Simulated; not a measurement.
Exchange energies: the exact (Fock) value of the Kohn-Sham orbitals and density-functional approximations, as 100 (|E| - |E exact|)/|E exact|, negative where the magnitude is too small. Species: Sm47+ [Ne] 3s2 3p3; K+ [Ar]; Pb2+ [Hg]; B3+ [He]. Method: non-relativistic Kohn-Sham, exchange-only PBE, spin-polarised, spherical densities, point nucleus; computed with a radial shooting solver on a logarithmic mesh with Libxc functionals. Every spin shell is full or empty, so the densities are truly spherical. Functionals are evaluated on that one density, not self-consistently.

functional	Sm47+	K+	Pb2+	B3+
exact (hartree)	-121.457	-32.5275	-358.586	-2.88834
LDA	-6.93	-7.52	-3.76	-14.05
B88	+0.10	-0.03	+0.06	-0.50
PBE	-0.46	-0.56	-0.34	-1.69
PBEsol	-3.04	-3.34	-1.78	-6.03
revPBE	-0.11	-0.19	-0.26	-0.22
RPBE	-0.01	-0.07	-0.23	+0.01
PW91	-0.03	-0.13	+0.04	-1.38
PW86	+0.30	+0.39	-0.40	+0.12
WC	-1.28	-1.50	-0.62	-3.69
AM05	-6.10	-6.64	-3.57	-10.83
B86b	+0.11	+0.04	0.00	-0.73
EV93	+0.75	+0.89	-0.52	+4.22
revTPSS	-0.69	-0.55	-0.90	+0.17

Cost: 4 timed runs behind this needed 0.07 to 0.32 s of wall time each, on one thread (processor not recorded).
